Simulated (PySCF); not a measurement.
SMILES CB(C)O[Si](C)(C)O (GFN2-xTB optimised geometry):

```
21

Si     1.780    -0.267     0.076
C      2.353    -0.083     1.881
C      1.786    -2.071    -0.515
O      2.764     0.497    -0.977
O      0.333     0.474     0.000
B     -0.994     0.474     0.000
C     -1.762     1.870     0.000
C     -1.817    -0.891     0.013
H      1.749    -0.678     2.559
H      3.384    -0.401     1.997
H      2.288     0.950     2.214
H      1.203    -2.710     0.141
H      2.796    -2.466    -0.549
H      1.371    -2.155    -1.515
H      2.808     1.449    -1.006
H     -2.210     2.050    -0.976
H     -2.577     1.880     0.719
H     -1.107     2.710     0.217
H     -1.291    -1.688    -0.504
H     -2.808    -0.794    -0.422
H     -1.954    -1.219     1.043
```

Level of theory: PBE0/def2-SVP (PySCF 2.14.0).

### Question
What are the frontier orbital energies and the dipole moment?

### Answer
HOMO-2 -9.19 eV, HOMO-1 -8.15 eV, HOMO -7.57 eV, LUMO 0.72 eV, LUMO+1 1.38 eV; dipole moment 0.73 D.

On the same geometry PBE/def2-SVP run with PySCF gives HOMO-2 -7.44 eV, HOMO-1 -6.69 eV, HOMO -6.10 eV, LUMO -0.29 eV, LUMO+1 0.53 eV; dipole moment 0.71 D.

Meta-Löwdin charges at PBE0/def2-SVP: Si1 1.26, C2 -0.58, C3 -0.57, O4 -0.72, O5 -0.56, B6 0.36, C7 -0.44, C8 -0.44, H9 0.12, H10 0.12, H11 0.12, H12 0.11, H13 0.12, H14 0.12, H15 0.33, H16 0.12, H17 0.11, H18 0.10, H19 0.10, H20 0.11, H21 0.12.
